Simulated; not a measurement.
Tb4+, configuration [Kr] 4d10 4f8 5s2 5p5 (not the ground configuration).

All-electron calculation, scalar-relativistic Kohn-Sham, BLYP, spin-unpolarised, spherical densities, point nucleus. Program: a radial shooting solver on a logarithmic mesh with Libxc functionals.

Energy parts (eV):
| part | energy |
|---|---|
| total | -318536.72 |
| kinetic | 342896.05 |
| electron-nucleus | -775590.88 |
| Hartree | 121101.01 |
| exchange-correlation | -6942.90 |

Orbitals (lengths in bohr, moments of r in powers of bohr):
orbital  occ.  eigenvalue (eV)      <r^4>
1s          2        -51916.38  1.062e-06
2s          2        -8646.227  0.0001680
2p          6        -7688.140  0.0001261
3s          2        -1955.126   0.006465
3p          6        -1659.741   0.006789
3d         10        -1274.942   0.005392
4s          2        -425.4398     0.1586
4p          6        -328.0941     0.2083
4d         10        -194.5001     0.3264
4f          8         -49.3377      1.719
5s          2         -90.9741      4.931
5p          5         -66.5724      8.798

The highest occupied level is 4f at -49.338 eV. Summed over all electrons, <r^2> = 31.07 bohr^2, which gives a Langevin (diamagnetic) susceptibility term of -24.6 x 10^-6 cm^3/mol.

Timing: the calculation behind this took 0.19 s on one thread (processor not recorded).
